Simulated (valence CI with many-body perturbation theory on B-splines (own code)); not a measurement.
## Forbidden lines of Bh XCIII

Method: configuration interaction combined with many-body perturbation theory (CI+MBPT): five valence electrons over a frozen Dirac-Fock core [Ne], a basis of 9 s, 9 p, 8 d, 6 f, 3 g, 1 h functions for each j, with the one-electron correlation potential Σ1, the two-electron term Σ2, the three-electron term Σ3, Breit, model QED; selected CI, second order for the rest (own B-spline code, finite nucleus).

The last digits are not significant, and no measured levels were compared; by estimate large intervals hold to a few tenths of a per cent, small ones and those within an open d or f shell to about a per cent. Among the levels kept, up to 620 cm⁻¹ of a level comes from second order outside the variational space, and about a tenth of that is noise between levels of different J, which matters for small intervals.

Lines 1 to 24 of 24 in falling wavelength, among levels below 3635.9 eV, chosen from the decays that carry over 1 % of a level's rate. Wavelengths and rates use the calculated energies. Electric multipoles are in the length gauge, E1 and E2 with the static RPA response of the core. Weak lines are less certain than strong ones. Lines between different terms over intervals too small for the method are left out, as are lines whose strength nearly cancels.

Levels are named by their leading jj configuration (3d3/2^4 stands for four electrons in 3d with j = 3/2), which in mixed levels can hold well under half, so a name can repeat and another be missing. Letters in brackets count levels of one name in rising energy.

| λ vac (Å) | Upper | Lower | Type | A (s⁻¹) | Branch % |
| --- | --- | --- | --- | --- | --- |
| 27.93 | (3s^2 3p1/2 3p3/2 3d5/2) J=9/2 | (3s^2 3p1/2 3p3/2 3d3/2) J=7/2 | M1 | 4.88e+08 | 7.0 |
| 5.509 | (3s^2 3p1/2 3p3/2 3d5/2) J=7/2 [a] | (3s^2 3p1/2^2 3d5/2) J=5/2 | M1 | 5.67e+10 | 87.2 |
| 5.509 | (3s^2 3p1/2 3p3/2 3d5/2) J=7/2 [a] | (3s^2 3p1/2^2 3d5/2) J=5/2 | E2 | 8.46e+08 | 1.3 |
| 5.465 | (3s^2 3p1/2 3p3/2 3d5/2) J=9/2 | (3s^2 3p1/2^2 3d5/2) J=5/2 | E2 | 6.45e+09 | 92.7 |
| 5.456 | (3s^2 3p1/2 3p3/2 3d3/2) J=5/2 [a] | (3s^2 3p1/2^2 3d3/2) J=3/2 | M1 | 3.20e+10 | 33.1 |
| 5.456 | (3s^2 3p1/2 3p3/2 3d3/2) J=5/2 [a] | (3s^2 3p1/2^2 3d3/2) J=3/2 | E2 | 3.10e+09 | 3.2 |
| 5.454 | (3s^2 3p1/2 3p3/2 3d5/2) J=3/2 [a] | (3s^2 3p1/2^2 3d5/2) J=5/2 | M1 | 3.38e+10 | 1.7 |
| 5.441 | (3s^2 3p1/2 3p3/2 3d5/2) J=5/2 [a] | (3s^2 3p1/2^2 3d5/2) J=5/2 | M1 | 3.61e+10 | 2.1 |
| 5.436 | (3s^2 3p1/2 3p3/2^2) J=3/2 | (3s^2 3p1/2^2 3p3/2) J=3/2 | M1 | 9.71e+10 | 96.5 |
| 5.436 | (3s^2 3p1/2 3p3/2^2) J=3/2 | (3s^2 3p1/2^2 3p3/2) J=3/2 | E2 | 3.46e+09 | 3.4 |
| 5.415 | (3s^2 3p1/2 3p3/2 3d3/2) J=7/2 | (3s^2 3p1/2^2 3d3/2) J=3/2 | E2 | 7.26e+09 | 50.4 |
| 5.398 | (3s^2 3p1/2 3p3/2^2) J=5/2 | (3s^2 3p1/2^2 3p3/2) J=3/2 | M1 | 1.62e+10 | 24.5 |
| 5.398 | (3s^2 3p1/2 3p3/2^2) J=5/2 | (3s^2 3p1/2^2 3p3/2) J=3/2 | E2 | 1.22e+10 | 18.5 |
| 5.338 | (3s^2 3p1/2 3p3/2^2) J=1/2 | (3s^2 3p1/2^2 3p3/2) J=3/2 | M1 | 5.02e+10 | 79.5 |
| 5.338 | (3s^2 3p1/2 3p3/2^2) J=1/2 | (3s^2 3p1/2^2 3p3/2) J=3/2 | E2 | 9.16e+09 | 14.5 |
| 5.335 | (3s^2 3p1/2 3p3/2 3d5/2) J=3/2 [b] | (3s^2 3p1/2^2 3d5/2) J=5/2 | M1 | 3.14e+10 | 1.1 |
| 4.173 | (3s 3p1/2^2 3p3/2 3d3/2) J=5/2 [a] | (3s^2 3p1/2^2 3p3/2) J=3/2 | E2 | 1.21e+10 | 2.7 |
| 4.156 | (3s 3p1/2^2 3d3/2^2) J=3/2 | (3s^2 3p1/2^2 3d3/2) J=3/2 | E2 | 1.06e+10 | 5.1 |
| 4.147 | (3s 3p1/2^2 3p3/2 3d3/2) J=7/2 | (3s^2 3p1/2^2 3p3/2) J=3/2 | E2 | 1.96e+10 | 6.6 |
| 4.133 | (3s 3p1/2^2 3d3/2^2) J=5/2 | (3s^2 3p1/2^2 3d3/2) J=3/2 | E2 | 3.99e+10 | 12.9 |
| 4.083 | (3s 3p1/2^2 3d3/2^2) J=1/2 | (3s^2 3p1/2^2 3d3/2) J=3/2 | E2 | 2.96e+10 | 12.0 |
| 3.593 | (3s 3p1/2^2 3p3/2 3d5/2) J=7/2 [a] | (3s^2 3p1/2^2 3p3/2) J=3/2 | E2 | 3.91e+10 | 1.0 |
| 3.585 | (3s 3p1/2^2 3p3/2 3d5/2) J=3/2 [a] | (3s^2 3p1/2^2 3p3/2) J=3/2 | E2 | 7.52e+10 | 1.0 |
| 3.549 | (3s 3p1/2^2 3p3/2 3d5/2) J=1/2 | (3s^2 3p1/2^2 3p3/2) J=3/2 | E2 | 6.32e+10 | 2.2 |

Run time: the run behind this took 2.8 min on one thread of Arm Neoverse V1. The host was shared, so the time is rough.
